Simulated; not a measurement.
Program: an electronic-structure code.

Input:

```yaml
crystal:
  periodic: [false, false, false]
  atoms:
    - { symbol: B, position_ang: [0.145977, -0.018284, 0.261709] }
    - { symbol: C, position_ang: [-0.118847, 0.27895, 1.792011] }
    - { symbol: H, position_ang: [-1.177708, 0.142556, 2.094267] }
    - { symbol: H, position_ang: [0.539795, -0.296145, 2.476991] }
    - { symbol: H, position_ang: [0.107211, 1.354762, 1.969775] }
    - { symbol: O, position_ang: [1.433235, -0.400481, -0.092888] }
    - { symbol: H, position_ang: [1.541207, -0.400367, -1.059949] }
    - { symbol: H, position_ang: [-0.619675, 0.361266, -0.612901] }
    - { symbol: O, position_ang: [-0.608425, -2.210072, 0.284989] }
    - { symbol: H, position_ang: [-0.880454, -2.273953, 1.219974] }
    - { symbol: H, position_ang: [0.358283, -2.356532, 0.332821] }
basis:
  gaussian: { orbitals: def2-SVP }
hamiltonian:
  xc: pbe
neb:
  order_check: false
  images: 9
  f_tol: 0.05
  max_iterations: 8
  final_atoms:
    - { symbol: B, position_ang: [-0.11696256, -0.78191149, -0.9719172] }
    - { symbol: C, position_ang: [0.05675881, 0.05481356, 2.68495553] }
    - { symbol: H, position_ang: [-0.85534655, 0.58853227, 3.01182152] }
    - { symbol: H, position_ang: [0.77725168, 0.01068797, 3.523714] }
    - { symbol: H, position_ang: [0.50867387, 0.59178129, 1.8298152] }
    - { symbol: O, position_ang: [1.00245471, -0.00631134, -0.89600099] }
    - { symbol: H, position_ang: [1.71506631, -0.46534576, -0.41040077] }
    - { symbol: H, position_ang: [-1.08299982, -0.323252, -1.55486657] }
    - { symbol: O, position_ang: [-0.11279864, -2.03038628, -0.4006331] }
    - { symbol: H, position_ang: [-0.96379681, -2.48616031, -0.51580121] }
    - { symbol: H, position_ang: [-0.207702, -0.97074792, 2.36611259] }
  initial_path: idpp
  relax_end_points: true
```

Run as:

```bash
$ dft run input.yaml --threads 2 --pin off --max-ram 3072MiB --backend cpu --events-out ev --progress --plain --runs-dir out
```

Task: What does the program answer?

Result: The program refused the input.

```
Error: invalid value for `basis.gaussian`: such a run doesn't read neb.relax_end_points; remove what it names
```

Timing: the PBE/def2-SVP path search behind this (11 atoms in its input) lasted 0.03 s of wall time on 2 threads of Arm Neoverse V1. The host was shared with other jobs. The program was a development build.
